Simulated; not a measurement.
Dispersion coefficients C6 (hartree bohr^6) between ground-configuration atoms and ions, from the Casimir-Polder integral (3/pi) of alpha_A(iw) alpha_B(iw). All-electron calculation, scalar-relativistic Kohn-Sham, LDA (Slater exchange, Perdew-Wang correlation), spin-unpolarised, spherical densities, finite nucleus; Fermi nuclear charge, rms radius of each element as measured or else 0.836 A^(1/3) + 0.57 fm. Program: a radial shooting solver on a logarithmic mesh with Libxc functionals. Response by self-consistent Sternheimer equations with the Hartree and adiabatic LDA kernel, the relativistic mass of each level held fixed and spin-orbit coupling left out. For heavy and open-shell atoms this level of theory can miss by tens of per cent.

| C6 | As+ | Ac+ | Ag2+ | Cs | Fr2+ | Be | Li2+ | He |
|---|---|---|---|---|---|---|---|---|
| As+ | 102.7 |  |  |  |  |  |  |  |
| Ac+ | 348.3 | 1350 |  |  |  |  |  |  |
| Ag2+ | 53.59 | 164.3 | 32.75 |  |  |  |  |  |
| Cs | 543.9 | 2457 | 234.1 | 5731 |  |  |  |  |
| Fr2+ | 111.9 | 354.9 | 64.15 | 520.5 | 129.1 |  |  |  |
| Be | 147.0 | 592.0 | 64.98 | 1102 | 144.2 | 263.7 |  |  |
| Li2+ | 0.7659 | 2.168 | 0.5530 | 2.850 | 1.009 | 0.7854 | 0.01144 |  |
| He | 13.30 | 41.57 | 7.728 | 60.20 | 15.49 | 16.77 | 0.1213 | 1.865 |

Static polarisabilities (bohr^3): As+ ([Ar] 3d10 4s2 4p2) 16.88, Ac+ ([Rn] 7s2) 95.85, Ag2+ ([Kr] 4d9) 6.284, Cs ([Xe] 6s1) 352.6, Fr2+ ([Hg] 6p5) 14.66, Be ([He] 2s2) 43.78, Li2+ (1s1) 0.06620, He ([He]) 1.658. The combination rule 2 Ca Cb / ((alpha_b/alpha_a) Ca + (alpha_a/alpha_b) Cb) gives 0.7575 for Be-Li2+, against 0.7854 from the integral.

Run times: 8 timed runs behind this took 0.04 to 0.84 s of wall time each (median 0.38 s), on one thread (processor not recorded).
